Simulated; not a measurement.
Reactions of CH6F2OSSi2 (`CO[SiH](F)S[SiH2]F`).

Calculated with an electronic-structure code (gas phase, PBE0-D4/def2-TZVP geometries, no zero-point term in ΔE). CCSD(T)/CBS is the MP2 limit (def2-TZVPP, def2-QZVPP) plus CCSD(T) − MP2 in def2-TZVPP, frozen cores. This one scheme is used for every species. Functionals use def2-TZVPP. def2 core potentials past Kr. For Sn outer-core shells are correlated without core-valence functions, which leaves a few kJ/mol of doubt a bond. One conformer a species, not always the lowest.

```json
{"reaction": "`CO[SiH](F)S[SiH2]F` + `F[CH]([SiH3])[SnH3]` → `CO[SiH2]S[SiH2]F` + `F[SiH2][CH](F)[SnH3]`", "CCSD/CBS(def2) (kJ/mol)": "22", "r2SCAN-D4 (kJ/mol)": "25", "PBE-D4 (kJ/mol)": "25", "B2PLYP (kJ/mol)": "22"}
{"reaction": "`CO[SiH](F)S[SiH2]F` + H–F → `F[SiH2]S[SiH](F)F` + CH₃OH", "CCSD/CBS(def2) (kJ/mol)": "-34", "r2SCAN-D4 (kJ/mol)": "-37", "PBE-D4 (kJ/mol)": "-33", "B2PLYP (kJ/mol)": "-39"}
{"reaction": "`CO[SiH](F)S[SiH2]F` + `O[SiH3]` → `CO[SiH2]F` + `O[SiH2]S[SiH2]F`", "CCSD/CBS(def2) (kJ/mol)": "-6", "r2SCAN-D4 (kJ/mol)": "-4", "PBE-D4 (kJ/mol)": "-5", "B2PLYP (kJ/mol)": "-8"}
{"reaction": "`CO[SiH](F)S[SiH2]F` + `C[SiH2]F` → `C[SiH](F)[SiH2]F` + `CO[SiH](F)S`", "CCSD/CBS(def2) (kJ/mol)": "92", "r2SCAN-D4 (kJ/mol)": "92", "PBE-D4 (kJ/mol)": "81", "B2PLYP (kJ/mol)": "90"}
{"reaction": "`CO[SiH](F)S[SiH2]F` → `CO[SiH2]S[SiH](F)F`", "CCSD/CBS(def2) (kJ/mol)": "2", "r2SCAN-D4 (kJ/mol)": "2", "PBE-D4 (kJ/mol)": "3", "B2PLYP (kJ/mol)": "2"}
```

Q: Give the CCSD(T)/CBS values in the same order. (Best estimate.)

A: The calculation gave: 23, -31, -6, 93, 2 kJ/mol.

Largest T1 diagnostic: 0.013, for `F[CH]([SiH3])[SnH3]`.

Wall-clock times of runs on species here (2 to 13 atoms): PBE-D4/def2-TZVPP single point (14 runs), 0.2 to 4.1 s each on 2 to 4 threads, plus one NVIDIA H100 GPU for 3 of the runs; PBE0-D4/def2-TZVP vibrational analysis (10 runs), 1.2 s to 6.5 min each on 2 to 4 threads. They ran on various AMD EPYC, Arm Neoverse and Intel Xeon processors (where recorded). Some hosts and some GPUs were shared with other jobs. The program was a development build.
